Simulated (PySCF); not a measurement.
Job file and geometry (Å, from GFN2-xTB) of an NMR shielding run on SMILES CC(C)[SiH2]C[SiH2]C[SiH3], C₅H₁₈Si₃, GIAO PBE0/pcSseg-1 NMR shielding, non-relativistic, gas phase (PySCF 2.14.0, density-fitted response routines); density fitting, a coarse starting grid and PySCF grid level 2 are the driver's defaults:

```
$ OMP_NUM_THREADS=1 python probes_run.py task.json out

{"job": {"kind": "nmr", "xc": "PBE0", "basis": "pcSseg-1"}, "charge": 0, "multiplicity": 1}
C     -2.713368    -0.234826     1.582936
C     -2.778690    -0.143656     0.060621
C     -2.877823     1.316806    -0.372369
Si    -1.300420    -1.029128    -0.772753
C      0.351335    -0.347104    -0.137405
Si     1.866921    -0.917441    -1.126244
C      3.459339    -0.580384    -0.140797
Si     3.691767     1.190562     0.499175
H     -1.827663     0.273323     1.959369
H     -3.587114     0.232708     2.036814
H     -2.675757    -1.272462     1.907718
H     -3.697470    -0.645218    -0.261986
H     -3.760093     1.789723     0.059173
H     -2.944213     1.395986    -1.455391
H     -2.004245     1.875553    -0.042445
H     -1.389351    -2.465847    -0.473445
H     -1.411373    -0.835462    -2.224724
H      0.474517    -0.636508     0.906497
H      0.325196     0.742770    -0.146242
H      1.772964    -2.357961    -1.404930
H      1.917364    -0.195983    -2.404965
H      3.499593    -1.263459     0.708403
H      4.310451    -0.839471    -0.770243
H      3.646400     2.140831    -0.613915
H      4.989571     1.306487     1.174491
H      2.641115     1.522774     1.465931
```

Task: Write the output of this run.

Result: 
```
coarse grid: 21464 points
cycle   1  E = -1069.0570362596  dE =  1.688e-01  |g| = 5.582e-01  |ddm| = 4.336e+00
cycle   2  E = -1069.0229288160  dE =  3.411e-02  |g| = 6.565e-01  |ddm| = 1.028e+00
cycle   3  E = -1069.1368442561  dE = -1.139e-01  |g| = 4.670e-02  |ddm| = 6.258e-01
cycle   4  E = -1069.1374183203  dE = -5.741e-04  |g| = 1.571e-02  |ddm| = 7.579e-02
cycle   5  E = -1069.1374760369  dE = -5.772e-05  |g| = 4.950e-03  |ddm| = 1.827e-02
cycle   6  E = -1069.1374816193  dE = -5.582e-06  |g| = 8.442e-04  |ddm| = 4.626e-03
final grid: 188520 points
cycle   7  E = -1069.1837210365  dE = -4.070e-05  |g| = 9.070e-03  |ddm| = 2.712e-02
cycle   8  E = -1069.1837097612  dE =  1.128e-05  |g| = 1.116e-02  |ddm| = 1.723e-02
cycle   9  E = -1069.1837423110  dE = -3.255e-05  |g| = 5.431e-04  |ddm| = 9.866e-03
cycle  10  E = -1069.1837423710  dE = -6.000e-08  |g| = 1.856e-04  |ddm| = 6.829e-04
cycle  11  E = -1069.1837423789  dE = -7.970e-09  |g| = 4.088e-05  |ddm| = 1.539e-04
cycle  12  E = -1069.1837423793  dE = -3.815e-10  |g| = 9.001e-06  |ddm| = 5.365e-05
converged SCF energy = -1069.1837423793

GIAO shielding tensors (ppm)
atom      isotropic    diamagn.    paramagn.     s11        s22        s33       span
  0 C      166.672     249.170     -82.497    153.312    159.690    187.015     33.702
  1 C      170.639     252.447     -81.808    166.923    170.250    174.745      7.822
  2 C      166.190     248.814     -82.624    150.169    160.680    187.721     37.552
  3 Si     382.730     882.480    -499.750    340.258    381.340    426.591     86.333
  4 C      201.342     263.381     -62.039    196.927    199.700    207.401     10.474
  5 Si     390.345     881.804    -491.459    350.947    388.173    431.915     80.967
  6 C      197.109     256.236     -59.127    186.501    196.820    208.006     21.505
  7 Si     425.383     879.196    -453.813    399.696    407.846    468.607     68.910
  8 H       30.846      32.897      -2.051     26.203     31.204     35.131      8.928
  9 H       30.496      29.755       0.741     25.998     27.767     37.722     11.724
 10 H       30.483      31.026      -0.543     25.872     28.190     37.387     11.515
 11 H       30.668      31.156      -0.488     26.855     27.739     37.411     10.556
 12 H       30.477      29.562       0.915     25.969     27.754     37.709     11.739
 13 H       30.478      30.792      -0.315     25.738     28.292     37.404     11.666
 14 H       30.855      32.729      -1.873     26.302     30.966     35.299      8.997
 15 H       27.575      31.564      -3.990     23.483     26.498     32.743      9.261
 16 H       27.721      31.598      -3.877     23.528     27.068     32.567      9.039
 17 H       32.096      36.912      -4.816     25.516     32.552     38.221     12.705
 18 H       31.843      37.389      -5.546     24.872     32.909     37.747     12.874
 19 H       27.310      30.430      -3.120     22.655     26.898     32.377      9.722
 20 H       27.466      31.003      -3.537     23.640     26.483     32.276      8.637
 21 H       31.857      31.715       0.141     27.127     29.306     39.137     12.010
 22 H       31.872      27.372       4.500     26.060     28.748     40.808     14.748
 23 H       27.845      29.154      -1.309     24.545     26.114     32.875      8.331
 24 H       27.610      27.933      -0.323     23.868     25.104     33.858      9.990
 25 H       27.760      30.069      -2.309     23.561     28.009     31.710      8.149
```

Task: Turn these shieldings into chemical shifts. Scale: ¹³C (σref 186.93), ²⁹Si (σref 349.16), ¹H (σref 31.72) against TMS (reference shieldings calculated alike).

Result: Averaging equivalent atoms: C 0/2: 20.5; C 1: 16.3; C 6: -10.2; C 4: -14.4; Si 3: -33.6; Si 5: -41.2; Si 7: -76.2; H 19/20: 4.33; H 15/16: 4.07; H 23/24/25: 3.98; H 8/9/10/12/13/14: 1.11; H 11: 1.05; H 21/22: -0.15; H 17/18: -0.25 ppm. 

Size and cost of the density-fitted run: 247 basis functions, 68 s wall time on 1 thread of an Arm Neoverse V1, shared host; peak memory 1.2 GiB.
